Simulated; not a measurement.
Reactions of C3H7FO2, SMILES `CCC(O)(O)F`.

Calculated with an electronic-structure code (gas phase, PBE0-D4/def2-TZVP geometries, no zero-point term in ΔE). CCSD(T)/CBS is the MP2 limit (def2-TZVPP, def2-QZVPP) plus CCSD(T) − MP2 in def2-TZVPP, frozen cores. This one scheme is used for every species, atoms too. Functionals use def2-TZVPP. No spin–orbit coupling; open shells (•) take unrestricted orbitals. Spin–orbit coupling would lower the free atoms: a little for C, F, O. One conformer a species, not always the lowest.

```csv
reaction,CCSD(T)/CBS(def2) (eV)
`CCC(O)(O)F` → `OCC(O)CF`,0.99
`CCC(O)(O)F` → `CC(F)OCO`,?
`CCC(O)(O)F` + `CCc1ccccc1` → `CCCCc1ccccc1` + `OC(O)F`,?
`CCC(O)(O)F` + H₂ → `CC(O)(O)F` + CH₄,-0.75
`CCC(O)(O)F` + H–F → `CCC(O)(F)F` + H₂O,-0.10
`CCC(O)(O)F` → 3 C• + F• + 7 H• + 2 O•,53.66
```

(1) Fill in the missing values. (An estimate is asked.)

Largest T1 diagnostic: 0.011, for `CC(F)OCO`.

Results:

(1) Computed: `CCC(O)(O)F` → `CC(F)OCO`: +0.68 eV; `CCC(O)(O)F` + `CCc1ccccc1` → `CCCCc1ccccc1` + `OC(O)F`: +0.27 eV.

Wall times of runs on species here: PBE0-D4/def2-TZVP relaxation (12 runs), 0.15 to 26 s each. They ran on 2 to 6 threads of various AMD EPYC and Arm Neoverse processors (where recorded), plus one NVIDIA H100 GPU for 5 of the runs. Some shared hosts and GPUs; development build.
